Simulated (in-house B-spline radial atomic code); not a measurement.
Response and correlation of Th V (Th4+)

Closed shell [Xe] 4f14 5d10 6s2 6p6. Computed with a B-spline radial code for spherical atoms: Dirac-Hartree-Fock, relativistic RPA (time-dependent Dirac-Hartree-Fock) for the response and second-order many-body perturbation theory for correlation, no-pair Dirac-Coulomb Hamiltonian, finite nucleus.

Command:
```bash
python run_mb.py task.json out
```
Settings (nuclear radius in fm, box in bohr, cutoff in hartree):
```
basis_form          2
Z                   90
core_configuration  [Xe] 4f14 5d10 6s2 6p6
rms_radius          5.7848
mass_number         232
speed_of_light      137.036
box_radius          12.418
lmax                7
intervals           62
virtual_cutoff      202500.0
```

Cost of the run: 40 s on 1 thread of Arm Neoverse N1, on a shared host.

| multipole (bohr³, bohr⁵, bohr⁷) | uncoupled | coupled RPA |
| --- | --- | --- |
| dipole | 8.9566 | ? |
| quadrupole | 24.539 | 28.838 |
| octupole | 148.32 | 192.5 |

What is the coupled dipole polarisability?

7.7509 atomic units, -13 % against the uncoupled value.

Which subshells carry the dipole polarisability?

6p3/2 77.3 %, 6p1/2 19.0 %, 5d5/2 2.3 %.

What does the dipole shielding factor come to?

The dipole shielding factor is 0.957, against the exact N/Z = 86/90 = 0.956 of the non-relativistic theorem.

Dipole polarisability at imaginary frequency:

```csv
u (Eh),α(iu) (bohr³)
0,7.751
0.224,7.434
0.559,6.173
1.12,4.024
1.68,2.711
2.24,1.955
3.35,1.185
4.47,0.8046
5.59,0.5857
7.83,0.3539
11.2,0.203
16.8,0.1076
22.4,0.0686
33.5,0.03626
55.9,0.01557
112,0.004554
```

What dispersion coefficients follow for two such ions (the dispersion part alone)?

C6 = (3/π)∫α(iu)²du = 55.03 hartree·bohr⁶ and C8 = 1037 hartree·bohr⁸.

Lowest J = 1 odd-parity excitations:

```
energy (eV)  oscillator strength  leading channel  weight
     19.998              0.00355     6p3/2 → d3/2   0.807
     24.247                0.745     6p3/2 → d5/2   0.469
     25.184                 2.45     6p3/2 → s1/2   0.719
     31.791                 3.23     6p1/2 → d3/2   0.911
     33.485                0.335     6p1/2 → s1/2   0.989
     38.406              0.00287     6p3/2 → d3/2   0.825
     39.282               0.0674     6p3/2 → s1/2   0.898
     39.423                 0.49     6p3/2 → d5/2   0.776
```

Second-order correlation energy by the highest angular momentum of the excited pair (hartree): s -0.03808, p -0.3054, d -0.9159, f -1.957, g -1.63, h -0.5906, i -0.2721, k -0.1369.

What is the second-order correlation energy at the partial-wave limit?

The listed waves sum to -5.8462 hartree; extrapolating the increments as (l + 1/2)⁻⁴ gives -6.1261 hartree, -1.94 eV per electron.
